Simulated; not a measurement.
Molecule: CH2N, charge 0, multiplicity 2. 
Geometry from a B3LYP-D3(BJ)/def2-TZVP optimisation:
```xyz
4

N      0.6782     0.2132     0.1933
C     -0.4611    -0.1449    -0.1314
H     -0.6437    -1.1146    -0.6137
H     -1.3376     0.4917     0.0492
```
Charge 0, spin multiplicity 2.

Wanted: vertical ionisation energy (to the singlet state of charge +1; each state is the SCF solution reached for its spin; the UHF <S^2> is 0.93 for the doublet (pure: 0.75); for the singlet the Hartree-Fock reference is unstable and T1 is 0.039), in eV. Conventions: valence correlation only, UHF/UKS for unpaired electrons, spin-orbit terms neglected. No relativistic terms. CBS marks a two-point X^-3 extrapolation of the correlation energy; Hartree-Fock from the larger set. The bracket is a focal-point correction in the basis named.

| level | program | vertical ionisation energy (eV) |
|---|---|---|
| HF/aug-cc-pVTZ | unnamed code | 10.32 |
| r2SCAN/def2-TZVPD | unnamed code | ? |
| RI-MP2/aug-cc-pVTZ | unnamed code | 10.52 |
| SCS-MP2/aug-cc-pVTZ | unnamed code | ? |
| SCS-MP2/def2-TZVPPD | unnamed code | 10.35 |
| CCSD(T)/def2-TZVPPD | unnamed code | 10.51 |
| CCSD(T)/def2-QZVPPD | unnamed code | 10.55 |
| RI-MP2/CBS(aug-cc-pVTZ,aug-cc-pVQZ)+[CCSD(T)-MP2]/aug-cc-pVTZ | unnamed code | ? |
| RI-MP2/CBS(def2-TZVPPD,def2-QZVPPD)+[CCSD(T)-MP2]/def2-TZVPPD | unnamed code | 10.56 |
| CCSD(T)/CBS(def2-TZVPPD,def2-QZVPPD) | unnamed code | 10.58 |

**Question.** Some entries are withheld; supply them.

**Answer.** 
- r2SCAN/def2-TZVPD, vertical ionisation energy (eV): 10.77
- SCS-MP2/aug-cc-pVTZ, vertical ionisation energy (eV): 10.37
- RI-MP2/CBS(aug-cc-pVTZ,aug-cc-pVQZ)+[CCSD(T)-MP2]/aug-cc-pVTZ, vertical ionisation energy (eV): 10.57
